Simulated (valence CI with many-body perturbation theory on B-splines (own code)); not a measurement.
## Energy levels of Db LXXIV

Computed by valence CI with perturbative core correlation (CI+MBPT): four valence electrons over a frozen Dirac-Fock core [Ar] 3d10, a basis of 11 s, 11 p, 10 d, 8 f, 5 g, 2 h functions for each j, with the one-electron correlation potential Σ1 (screened to all orders), the two-electron term Σ2, the three-electron term Σ3, Breit, model QED; selected single and double excitations, second order for the rest, scaled by the run's own slope (own B-spline code, finite nucleus).

No measured spectrum was set against this ion. As an estimate, large intervals hold to a few tenths of a per cent, small ones and those within an open d or f shell to about a per cent. Among the levels kept, up to 610 cm⁻¹ of a level comes from second order outside the variational space, and about a tenth of that is noise between levels of different J, which matters for small intervals.

Levels 46 to 90 of 170, with energies above the lowest level, (4s^2 4p1/2^2) J=0. "Leading %" is the weight of the configuration and term that name the level; weights of strongly mixed levels are sums over their largest components and can fall short. In the jj column 3d3/2^4 stands for four electrons in 3d with j = 3/2. Lifetimes count E1, E2, E3, M1 and M2 decay at the calculated energies, and are blank where another channel may lead or the interval is too uncertain; long ones can be off by a factor of two.

```tsv
No.	Configuration	Term	J	E (eV)	Leading %	g	Lifetime	Leading jj
46	4s4p²4d	¹F	3	1771.2	25	1.113	54.9 fs	4s 4p1/2 4p3/2 4d3/2 (99 %)
47	4s4p²4d	³D	1	1772.6	22	1.206	53.0 fs	4s 4p1/2 4p3/2 4d3/2 (99 %)
48	4s4p²4d	³D	2	1775.0	30	1.343	42.1 fs	4s 4p1/2 4p3/2 4d3/2 (95 %)
49	4s4p²4d	³D	1	1776.3	37	1.227	53.6 fs	4s 4p1/2 4p3/2 4d3/2 (99 %)
50	4s4p²4d	³G	3	1776.5	27	1.081	54.2 fs	4s 4p1/2 4p3/2 4d3/2 (98 %)
51	4s4p²4d	³D	1	1797.9	38	0.999	27.3 fs	4s 4p1/2 4p3/2 4d3/2 (98 %)
52	4s4p²4d	³F	2	1800.2	31	0.996	27.8 fs	4s 4p1/2 4p3/2 4d3/2 (90 %)
53	4s4p²4d	³P	0	1802.3	68		30.7 fs	4s 4p1/2 4p3/2 4d3/2 (84 %)
54	4s4p²4d	⁵D	4	1856.0	46	1.379	11.3 ps	4s 4p1/2 4p3/2 4d5/2 (100 %)
55	4s²4d²	³F	2	1869.3	61	0.795	23.2 fs	4s^2 4d3/2^2 (89 %)
56	4s4p²4d	³G	5	1873.2	64	1.259	22.4 ps	4s 4p1/2 4p3/2 4d5/2 (99 %)
57	4s4p²4d	³P	2	1874.1	36	1.370	286 fs	4s 4p1/2 4p3/2 4d5/2 (98 %)
58	4s4p²4d	³F	3	1882.9	40	1.288	424 fs	4s 4p1/2 4p3/2 4d5/2 (98 %)
59	4s²4d²	³P	0	1884.8	57		22.5 fs	4s^2 4d3/2^2 (90 %)
60	4s4p²4d	³D	3	1889.8	62	1.294	258 fs	4s 4p1/2 4p3/2 4d5/2 (98 %)
61	4s4p²4d	³P	1	1891.7	34	1.158	487 fs	4s 4p1/2 4p3/2 4d5/2 (98 %)
62	4s4p²4d	³F	4	1894.0	39	1.157	343 fs	4s 4p1/2 4p3/2 4d5/2 (96 %)
63	4s4p²4d	¹D	2	1895.9	34	1.092	207 fs	4s 4p1/2 4p3/2 4d5/2 (95 %)
64	4s4p²4d	³D	3	1901.0	42	1.234	67.9 fs	4s 4p1/2 4p3/2 4d5/2 (98 %)
65	4s4p²4d	³F	4	1904.0	58	1.174	108 fs	4s 4p1/2 4p3/2 4d5/2 (95 %)
66	4s4p²4d	³D	1	1905.9	38	0.938	147 fs	4s 4p1/2 4p3/2 4d5/2 (96 %)
67	4s4p²4d	³S	1	1915.9	29	1.317	148 fs	4s 4p1/2 4p3/2 4d5/2 (97 %)
68	4s4p²4d	³P	0	1916.4	51		264 fs	4s 4p1/2 4p3/2 4d5/2 (95 %)
69	4s4p²4d	³D	2	1918.0	39	1.160	84.4 fs	4s 4p1/2 4p3/2 4d5/2 (95 %)
70	4s4p²4d	¹F	3	1919.8	45	1.064	80.8 fs	4s 4p1/2 4p3/2 4d5/2 (95 %)
71	4s4p²4d	³P	2	1922.6	43	1.181	65.0 fs	4s 4p1/2 4p3/2 4d5/2 (96 %)
72	4p³4d	³D°	2	1957.3	29	1.027	183 fs	4p1/2^2 4p3/2 4d3/2 (92 %)
73	4p³4d	³P°	0	1963.2	61		150 fs	4p1/2^2 4p3/2 4d3/2 (93 %)
74	4p³4d	³D°	1	1967.6	35	1.075	123 fs	4p1/2^2 4p3/2 4d3/2 (96 %)
75	4p³4d	³F°	3	1969.0	27	1.066	94.5 fs	4p1/2^2 4p3/2 4d3/2 (96 %)
76	4s²4d²	³F	3	1981.1	55	1.037	73.2 fs	4s^2 4d3/2 4d5/2 (55 %)
77	4s²4d²	¹G	4	1983.1	42	1.036	72.7 fs	4s^2 4d3/2 4d5/2 (52 %)
78	4s²4d²	³P	2	1990.1	28	1.047	61.8 fs	4s^2 4d3/2 4d5/2 (59 %)
79	4s²4d²	³P	1	1997.3	92	1.458	42.9 fs	4s^2 4d3/2 4d5/2 (92 %)
80	4s²4d²	³F	3	1998.4	38	1.014	85.3 fs	4s^2 4p3/2 4f5/2 (57 %)
81	4s²4p4f	³D	2	2001.6	31	1.008	106 fs	4s^2 4p3/2 4f5/2 (63 %)
82	4s²4p4f	³D	1	2002.1	96	0.519	538 fs	4s^2 4p3/2 4f5/2 (96 %)
83	4s4p4d²	⁵G°	2	2009.3	53	0.537	146 fs	4s 4p1/2 4d3/2^2 (96 %)
84	4s²4p4f	³G	4	2013.2	33	1.078	101 fs	4s^2 4p3/2 4f5/2 (49 %)
85	4s4p4d²	³G°	3	2025.0	24	0.978	142 fs	4s 4p1/2 4d3/2^2 (97 %)
86	4s²4p4f	³G	5	2034.2	99	1.190	1.28 ps	4s^2 4p3/2 4f7/2 (99 %)
87	4s²4p4f	³D	3	2034.6	42	1.145	1.33 ps	4s^2 4p3/2 4f7/2 (98 %)
88	4s²4p4f	³F	4	2036.4	50	1.141	689 fs	4s^2 4p3/2 4f7/2 (82 %)
89	4s4p4d²	³P°	0	2041.0	49		47.7 fs	4s 4p1/2 4d3/2^2 (93 %)
90	4s²4p4f	¹D	2	2047.6	56	1.049	1.06 ps	4s^2 4p3/2 4f7/2 (95 %)
```

The run behind this took 2.5 min on one thread of Arm Neoverse V1. The host was shared, so the time is rough.
